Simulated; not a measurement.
The same path of FH + H2O + H4Sn (10 atoms, charge 0, multiplicity 1) was run twice with different band settings. Lost on the way: Sn1–H2, H6–O7, H8–F9. Made: Sn1–O7, H2–H8, H6–F9.

Theory: UKS PBE0-D4/def2-SVP.

Relaxed end points:

```xyz
10
Properties=species:S:1:pos:R:3
Sn -0.826 -1.193 -0.315
H 0.853 -0.914 -0.655
H -1.042 -2.833 -0.799
H -1.136 -1.073 1.353
H -1.789 -0.210 -1.319
H 0.584 1.605 0.775
O -0.342 1.593 0.487
H 1.803 0.075 0.135
F 2.251 0.753 0.602
H -0.356 2.197 -0.263
```

```xyz
10
Properties=species:S:1:pos:R:3
Sn -1.368 -0.609 0.090
H 2.505 -0.085 -1.355
H -0.299 -1.756 -0.579
H -1.726 -0.820 1.736
H -2.761 -0.398 -0.887
H 0.762 0.783 0.940
O -0.449 1.203 0.070
H 2.259 -0.040 -0.635
F 1.331 0.184 1.432
H -0.254 1.539 -0.813
```

Common settings: climbing image yes; spring 5.0 eV/Å²; optimiser quadratic models (default); start path through a guess of the saddle point; force threshold 0.03 eV/Å; iteration limit 60; end points relaxed.

| run | movable images |
| --- | --- |
| 1 | 5 |
| 2 | 3 |

Task: What does each run give, and how far can it be trusted?

Result: Run 1: converged after 38 iterations, highest image 1.075 eV above the first end. A vibrational analysis at the climbing image gives one clearly imaginary mode, 1027i cm⁻¹: a first-order saddle point.
Run 2: converged after 43 iterations, highest image 1.066 eV above the first end. The order of the stationary point at the top wasn't checked. So few images can step over the top or miss a turn of the path.
The orbitals stay closed-shell, which can raise the energy where a bond breaks towards radicals; this wasn't checked here.

Wall-clock times: PBE0-D4/def2-SVP relaxation (2 runs, 10 atoms), 16 to 61 s each; PBE0-D4/def2-SVP vibrational analysis, 78 s; PBE0-D4/def2-SVP path search (2 runs, 10 atoms), 4.2 to 6.1 min each. They ran on 2 threads of AMD EPYC 9R14 (Zen 4). Launch command: `dft run input.yaml --threads 2 --pin off --max-ram 3072MiB --backend cpu --events-out ev --progress --plain --runs-dir out`. Each time covers all that its run computed. The hosts were shared with other jobs. The program was a development build.
